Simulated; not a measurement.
Reaction (redistribution): `N[Si]([SiH3])(Cl)O[SiH3]` + `CCC[SiH2]O` → `O[SiH2]CC[SiH3]` + `CO[Si](N)([SiH3])Cl`

Calculated with an electronic-structure code (gas phase, PBE0-D4/def2-TZVP geometries, no zero-point term in ΔE). CCSD(T)/CBS adds triple-zeta CCSD(T) − MP2 to the extrapolated MP2 energy (def2 sets, frozen cores). DFT in def2-TZVPP. B3LYP here is the variant with VWN-RPA as its local correlation; programs differ in this. One conformer a species, not always the lowest.

`N[Si]([SiH3])(Cl)O[SiH3]`:

Cartesian coordinates in Å:
```
N 0.754 1.680 0.209
Si -0.171 0.287 0.541
Si -2.468 0.418 0.155
Cl 0.134 -0.057 2.553
O 0.379 -0.968 -0.338
Si 1.817 -1.637 -0.781
H 0.756 2.110 -0.702
H 0.988 2.331 0.940
H -3.137 -0.875 0.458
H -3.057 1.485 1.007
H -2.714 0.764 -1.273
H 2.419 -0.850 -1.887
H 1.542 -3.016 -1.250
H 2.756 -1.672 0.368
```

`CCC[SiH2]O`:

```xyz
15

C     1.155   -0.585   -1.227
C     0.407   -1.147   -0.028
C     0.184   -0.129    1.091
Si   -0.907    1.329    0.657
O    -2.352    0.848    0.014
H     0.609    0.236   -1.701
H     1.321   -1.353   -1.986
H     2.131   -0.192   -0.931
H     0.961   -2.005    0.367
H    -0.561   -1.546   -0.353
H     1.146    0.264    1.443
H    -0.275   -0.622    1.956
H    -1.248    2.080    1.892
H    -0.212    2.248   -0.292
H    -2.361    0.574   -0.903
```

`O[SiH2]CC[SiH3]`:

Z-matrix (Å, degrees):
```
Si
C 1 1.874
O 1 1.650 2 113.3
H 1 1.494 2 108.1 3 123.1
H 1 1.484 2 109.5 3 -117.3
C 2 1.534 1 116.3 3 -72.9
H 2 1.096 1 107.9 3 52.1
H 2 1.098 1 106.0 3 164.9
H 3 0.959 1 117.3 2 68.0
Si 6 1.878 2 116.1 1 66.9
H 6 1.096 2 110.5 1 -55.9
H 6 1.097 2 110.3 1 -172.3
H 10 1.487 6 110.3 2 172.7
H 10 1.487 6 111.1 2 51.4
H 10 1.494 6 111.3 2 -68.5
```

`CO[Si](N)([SiH3])Cl`:

Cartesian coordinates in Å:
```
C -1.767 0.212 -1.554
O -0.457 0.409 -1.057
Si 0.021 0.075 0.465
N -0.349 -1.531 0.902
Si 2.265 0.708 0.537
Cl -1.051 1.203 1.832
H -1.726 0.263 -2.643
H -2.438 0.993 -1.187
H -2.163 -0.764 -1.256
H -0.730 -1.748 1.807
H 0.113 -2.318 0.477
H 2.769 0.565 1.929
H 2.443 2.116 0.096
H 3.070 -0.181 -0.347
```

Is it downhill or uphill in electronic energy at CCSD(T)/CBS, and by how much? (Estimate.)

The calculation gave: Uphill: ΔE = +163.6 kJ/mol.

What do these levels give: PBE-D4, r2SCAN-D4, B3LYP-D4, ωB97X-V, ωB97M-V, B2PLYP, r2SCAN, B3LYP, MP2/def2-TZVPP, CCSD(T)/def2-TZVPP, HF/CBS(def2), MP2/CBS(def2)? (Estimate.)

The calculation gave: PBE-D4 142.6, r2SCAN-D4 157.3, B3LYP-D4 156.1, ωB97X-V 155.7, ωB97M-V 157.0, B2PLYP 162.1, r2SCAN 157.5, B3LYP 157.9, MP2/def2-TZVPP 167.4, CCSD(T)/def2-TZVPP 161.5, HF/CBS(def2) 179.2, MP2/CBS(def2) 169.6 kJ/mol.

Largest T1 diagnostic among the species: 0.012.

From PBE to PBE0 (25 % exact exchange), in def2-TZVPP and without D4, ΔE moves by +8.3 kJ/mol. In def2-TZVPP, CCSD(T) changes the Hartree–Fock value by −15.6 kJ/mol (the triples alone add −3.2 kJ/mol) and MP2 changes it by −9.7 kJ/mol.

Wall times of runs on species here (14 to 15 atoms): PBE-D4/def2-TZVPP single point (4 runs), 2.1 to 4 s each on 2 to 4 threads, plus one NVIDIA H100 GPU for 3 of the runs; B97M-V/def2-TZVPP single point, 3.5 s on one NVIDIA H100 GPU, with 2 threads; B3LYP-D4/def2-TZVPP single point (4 runs), 2.5 to 6 s each on 2 to 4 threads, plus one NVIDIA H100 GPU for 3 of the runs; wB97X-V/def2-TZVPP single point (4 runs), 2.7 to 8.5 s each on 2 to 4 threads, plus one NVIDIA H100 GPU for 3 of the runs; CCSD(T)/def2-TZVPP single point (4 runs), 7 s to 10 min each on 2 to 4 threads, plus one NVIDIA H100 GPU for 3 of the runs; PBE0-D4/def2-TZVP vibrational analysis, 2.1 min on one NVIDIA H100 GPU, with 2 threads. They ran on AMD EPYC 7B13 or AMD EPYC 7R13. The hosts and some GPUs were shared, and the program was a development build.
